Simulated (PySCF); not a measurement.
Predicted microwave data (PBE0-D3(BJ)/def2-SVP geometry optimisation, gas phase in PySCF 2.14.0) for one isomer of C3H7BO2:

| Quantity | Value |
| --- | --- |
| Rotational constants | A = 7443, B = 3225, C = 2350 MHz |
| Dipole components | \|μa\| = 1.72 D, \|μb\| = 0.03 D, \|μc\| = 0.07 D |
| Inertial defect | -9.54 u·Å² |
| κ | -0.66 |

**Question.** Which candidate fits, each taken in the one conformer that was computed?
A. `CB1OCCO1`
B. `[OH:1][B:2]([OH:3])[CH:4]1[CH2:5][CH2:6]1` with H–O1–B2–O3 180°, O1–B2–O3–H 0°, O1–B2–C4–C5 143° (cyclopropylboronic acid)
C. `[BH2:1][CH:2]1[O:3][CH2:4][CH2:5][O:6]1` with H–B1–C2–O3 30° and -159°, B1–C2–O3–C4 169°, C2–O3–C4–C5 -19°, O3–C4–C5–O6 -3°, C4–C5–O6–C2 25°
D. `C[C@@H]1COBO1`

**Answer.** A. It is CB1OCCO1, an asymmetric top. The candidates at the same level (rigid rotor, commonest isotopes):

```csv
SMILES,A (MHz),B (MHz),C (MHz),μa (D),μb (D),μc (D),Δ (u·Å²),point group,rotor
BC1OCCO1,7341,3506,2534,1.63,0.05,0.80,-13.52,near Cs,asymmetric top
CB1OCCO1,7443,3225,2350,1.72,0.03,0.07,-9.54,near Cs,asymmetric top
C[C@@H]1COBO1,7060,3513,2611,1.96,1.51,0.46,-21.91,C1,asymmetric top
OB(O)C1CC1,6847,2497,2133,0.37,1.32,0.00,-39.21,near Cs,asymmetric top
```

`OB(O)C1CC1` has B 23 % too low; `C[C@@H]1COBO1` has C 11 % too high; `BC1OCCO1` has B 9 % too high. No structure here is proved a minimum.

Time and hardware: 4 timed runs behind this (PBE0-D3(BJ)/def2-SVP geometry optimisation; inputs of 13 atoms) took 21 to 84 s of wall time each, on one thread of Arm Neoverse N1 or Arm Neoverse V2. The hosts were shared with other jobs.
